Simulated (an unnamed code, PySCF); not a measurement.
# Lu(NC)3 in two programs

Lu(NC)3 (singlet in the valence; each metal's 4f electrons, 14 of them, lie in its core potential, out of spins and levels), relaxed with PySCF 2.14.0, RKS BP86, Lu lcecp-1-SVP with ECP60, N def2-SVP, C def2-SVP; non-relativistic Hamiltonian with scalar-relativistic core potentials where named; density fitting; no spin-orbit coupling:

```xyz
7

Lu    0.0000    0.0000    0.0000
N     2.1499    0.0000    0.0000
C     3.3502    0.0000    0.0000
N    -1.0749    1.8619    0.0000
C    -1.6751    2.9014    0.0000
N    -1.0750   -1.8619    0.0000
C    -1.6751   -2.9014    0.0000
```

There the HOMO–LUMO gap is 3.17 eV. The 4f levels lie in the core potential and are missing.

The same geometry by the unnamed code (PBE, PAW with the 4f shell of lanthanides and the 5f shell of actinides in the valence, a periodic box with 9 Å of vacuum):

```csv
spin-orbit coupling,gap (eV),largest force component (eV/Å)
without,2.88,1.02
```

**Question.** What does the run with spin-orbit coupling give?

**Answer.** gap (eV): 2.87, largest force component (eV/Å): 1.02. It took 21 s on 2 threads of Intel(R) Xeon(R) Platinum 8375C CPU @ 2.90GHz (Ice Lake) (shared host), peak memory 2.6 GiB.

The spin-orbit runs use fully relativistic datasets of their own, so changes of a few hundredths of an eV needn't come from the coupling.

An lcecp potential fixes the number of 4f electrons, so in runs with it no electron can move into or out of that shell.

The two programs differ in functional, so their gaps don't test each other.
